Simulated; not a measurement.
Problem. All-electron atom: U I in [Rn] 5f3 7s2 7p1 (not the ground configuration). Calculated with a radial shooting solver on a logarithmic mesh with Libxc functionals: Dirac Kohn-Sham, PBEsol, spin-unpolarised, spherical densities, finite nucleus; open shells fill j = l - 1/2 first; Fermi nuclear charge, rms radius 5.8571 fm. Some entries of the table are withheld. Estimate them.

| orbital | occ. | eigenvalue (eV) | <r> (bohr) | <r^2> (bohr^2) |
|---|---|---|---|---|
| 1s1/2 | 2 | -115610.2 | 0.01366 | 0.0002623 |
| 2s1/2 | 2 | -21595.33 | 0.05657 | 0.003862 |
| 2p1/2 | 2 | -20848.32 | 0.04577 | 0.002658 |
| 2p3/2 | 4 | -17023.63 | 0.05600 | 0.003822 |
| 3s1/2 | 2 | -5452.372 | 0.1473 | 0.02498 |
| 3p1/2 | 2 | -5107.298 | 0.1383 | 0.02242 |
| 3p3/2 | 4 | -4226.207 | 0.1567 | 0.02854 |
| 3d3/2 | 4 | -3670.473 | 0.1351 | 0.02141 |
| 3d5/2 | 6 | -3491.577 | 0.1405 | 0.02304 |
| 4s1/2 | 2 | -1389.789 | 0.3202 | 0.1159 |
| 4p1/2 | 2 | -1233.346 | 0.3184 | 0.1155 |
| 4p3/2 | 4 | -1003.560 | 0.3550 | 0.1431 |
| 4d3/2 | 4 | -751.8893 | (1) | 0.1426 |
| 4d5/2 | 6 | -709.6045 | (2) | 0.1514 |
| 4f5/2 | 6 | -378.8078 | 0.3521 | 0.1453 |
| 4f7/2 | 8 | -367.7928 | 0.3575 | 0.1497 |
| 5s1/2 | 2 | -309.9045 | 0.6681 | 0.4992 |
| 5p1/2 | 2 | -249.0012 | (3) | (4) |
| 5p3/2 | 4 | -194.5840 | (5) | (6) |
| 5d3/2 | 4 | -104.9948 | 0.8687 | 0.8574 |
| 5d5/2 | 6 | -96.9340 | 0.8970 | 0.9143 |
| 6s1/2 | 2 | -49.4784 | 1.474 | 2.426 |
| 6p1/2 | 2 | -31.8440 | 1.646 | 3.045 |
| 6p3/2 | 4 | -22.8816 | 1.881 | 3.985 |
| 5f5/2 | 3 | -5.5315 | (7) | 2.659 |
| 7s1/2 | 2 | -5.2282 | 3.912 | (8) |
| 5f7/2 | 0 | -4.6942 | (9) | 2.861 |
| 7p1/2 | 1 | -2.3037 | 4.990 | 28.31 |
| 7p3/2 | 0 | -1.5793 | 5.780 | 38.09 |

Solution. 
(1) 4d3/2 <r> (bohr): 0.3517
(2) 4d5/2 <r> (bohr): 0.3627
(3) 5p1/2 <r> (bohr): 0.6949
(4) 5p1/2 <r^2> (bohr^2): 0.5424
(5) 5p3/2 <r> (bohr): 0.7743
(6) 5p3/2 <r^2> (bohr^2): 0.6730
(7) 5f5/2 <r> (bohr): 1.458
(8) 7s1/2 <r^2> (bohr^2): 17.22
(9) 5f7/2 <r> (bohr): 1.507

The calculation behind this took 0.15 s (wall time) on one thread of Intel Xeon 6975P-C. The host was shared with other jobs, which can slow a run.
